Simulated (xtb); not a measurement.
xtb input (GFN1-xTB):

```bash
xtb mol.xyz --gfn 1 --sp --chrg 0 --uhf 0
```
mol.xyz:
```
20

C     -3.67279632    -0.44753120    -0.22472465
C     -2.36613876    -0.84334667     0.45638705
C     -1.13389001    -0.29300734    -0.25733472
C      0.17131245    -0.68832842     0.42369164
C      1.43255253    -0.20026022    -0.26919111
C      2.70657353    -0.73083982     0.35765880
Cl     1.48862657     1.62970740    -0.25028828
H     -3.70868128    -0.81897939    -1.25173851
H     -3.78084869     0.63890206    -0.26351399
H     -4.53785783    -0.85006844     0.30523518
H     -2.29760709    -1.93493304     0.51191569
H     -2.36994001    -0.48597446     1.49125536
H     -1.19907876     0.79631159    -0.30989176
H     -1.12427509    -0.65129596    -1.29301619
H      0.23845696    -1.78187802     0.46783564
H      0.17892278    -0.33461530     1.45890862
H      1.39781652    -0.44734165    -1.33000185
H      3.58772860    -0.34791648    -0.15517688
H      2.76711298    -0.44529122     1.40861892
H      2.71591856    -1.82206323     0.29554859
```

End of the output:

```
         :::::::::::::::::::::::::::::::::::::::::::::::::::::
         ::                     SUMMARY                     ::
         :::::::::::::::::::::::::::::::::::::::::::::::::::::
         :: total energy             -23.973919514652 Eh    ::
         :: gradient norm              0.030460541906 Eh/a0 ::
         :: HOMO-LUMO gap              6.592241415571 eV    ::
         ::.................................................::
         :: SCC energy               -24.245970662929 Eh    ::
         :: -> electrostatic           0.003899621120 Eh    ::
         :: repulsion energy           0.279984418395 Eh    ::
         :: dispersion energy         -0.007933270118 Eh    ::
         :: halogen bond corr.         0.000000000000 Eh    ::
         :: add. restraining           0.000000000000 Eh    ::
         :: total charge              -0.000000000000 e     ::
         :::::::::::::::::::::::::::::::::::::::::::::::::::::

           -------------------------------------------------
          |                Property Printout                |
           -------------------------------------------------

    * Orbital Energies and Occupations

         #    Occupation            Energy/Eh            Energy/eV
      -------------------------------------------------------------
         1        2.0000           -0.8941806             -24.3319
       ...           ...                  ...                  ...
        10        2.0000           -0.5547682             -15.0960
        11        2.0000           -0.5467884             -14.8789
        12        2.0000           -0.5307732             -14.4431
        13        2.0000           -0.5234603             -14.2441
        14        2.0000           -0.5158757             -14.0377
        15        2.0000           -0.5024311             -13.6718
        16        2.0000           -0.4988314             -13.5739
        17        2.0000           -0.4859872             -13.2244
        18        2.0000           -0.4813191             -13.0974
        19        2.0000           -0.4770377             -12.9809
        20        2.0000           -0.4714483             -12.8288
        21        2.0000           -0.4508100             -12.2672
        22        2.0000           -0.4490718             -12.2199 (HOMO)
        23                         -0.2068113              -5.6276 (LUMO)
        24                         -0.1415714              -3.8524
        25                         -0.1309046              -3.5621
        26                         -0.1211491              -3.2966
        27                         -0.1100010              -2.9933
        28                         -0.0976874              -2.6582
        29                         -0.0930635              -2.5324
        30                         -0.0861072              -2.3431
        31                         -0.0750641              -2.0426
        32                         -0.0630508              -1.7157
        33                         -0.0584434              -1.5903
       ...                                ...                  ...
        59                          0.4703590              12.7991
      -------------------------------------------------------------
                  HL-Gap            0.2422604 Eh            6.5922 eV
             Fermi-level           -0.3279416 Eh           -8.9237 eV

  Mulliken/CM5 charges         n(s)   n(p)   n(d)
     1C    -0.08382 -0.23476   1.007  3.077  0.000
     2C    -0.03828 -0.15085   1.026  3.012  0.000
     3C    -0.04495 -0.15557   1.029  3.016  0.000
     4C    -0.05522 -0.16305   1.035  3.021  0.000
     5C     0.10612  0.03909   1.076  2.818  0.000
     6C    -0.09307 -0.24121   1.013  3.080  0.000
     7Cl   -0.19042 -0.19879   1.958  5.248 -0.016
     8H     0.02771  0.07915   0.972  0.000  0.000
     9H     0.02961  0.08109   0.970  0.000  0.000
    10H     0.03027  0.08126   0.970  0.000  0.000
    11H     0.02111  0.07591   0.979  0.000  0.000
    12H     0.02386  0.07876   0.976  0.000  0.000
    13H     0.03006  0.08713   0.970  0.000  0.000
    14H     0.02317  0.07880   0.977  0.000  0.000
    15H     0.03099  0.08709   0.969  0.000  0.000
    16H     0.03331  0.08999   0.967  0.000  0.000
    17H     0.03060  0.09006   0.969  0.000  0.000
    18H     0.04250  0.09492   0.958  0.000  0.000
    19H     0.03941  0.09213   0.961  0.000  0.000
    20H     0.03705  0.08887   0.963  0.000  0.000

Wiberg/Mayer (AO) data.
largest (>0.10) Wiberg bond orders for each atom

 ---------------------------------------------------------------------------
     #   Z sym  total        # sym  WBO       # sym  WBO       # sym  WBO
 ---------------------------------------------------------------------------
     1   6 C    3.996 --     2 C    1.017     8 H    0.988     9 H    0.987
                            10 H    0.986
     2   6 C    3.997 --     1 C    1.017     3 C    1.006    11 H    0.980
                            12 H    0.980
     3   6 C    3.996 --     2 C    1.006     4 C    1.004    14 H    0.979
                            13 H    0.977
     4   6 C    3.995 --     5 C    1.011     3 C    1.004    16 H    0.977
                            15 H    0.969
     5   6 C    3.937 --     6 C    1.023     4 C    1.011    17 H    0.983
                             7 Cl   0.903
     6   6 C    3.995 --     5 C    1.023    19 H    0.985    18 H    0.984
                            20 H    0.979
     7  17 Cl   0.996 --     5 C    0.903
     8   1 H    1.004 --     1 C    0.988
     9   1 H    1.004 --     1 C    0.987
    10   1 H    1.005 --     1 C    0.986
    11   1 H    1.006 --     2 C    0.980
    12   1 H    1.006 --     2 C    0.980
    13   1 H    1.014 --     3 C    0.977
    14   1 H    1.005 --     3 C    0.979
    15   1 H    1.006 --     4 C    0.969
    16   1 H    1.009 --     4 C    0.977
    17   1 H    1.017 --     5 C    0.983
    18   1 H    1.008 --     6 C    0.984
    19   1 H    1.007 --     6 C    0.985
    20   1 H    1.004 --     6 C    0.979
 ---------------------------------------------------------------------------

Topologies differ in total number of bonds
Writing topology from bond orders to xtbtopo.mol

 dipole moment from electron density (au)
     X       Y       Z
  -0.0614  -0.9190   0.0338  total (Debye):    2.343

           -------------------------------------------------
          | TOTAL ENERGY              -23.973919514652 Eh   |
          | GRADIENT NORM               0.030460541906 Eh/α |
          | HOMO-LUMO GAP               6.592241415571 eV   |
Note: The following floating-point exceptions are signalling: IEEE_DENORMAL
normal termination of xtb
           -------------------------------------------------

------------------------------------------------------------------------
------------------------------------------------------------------------
 total:
 SCF:
```
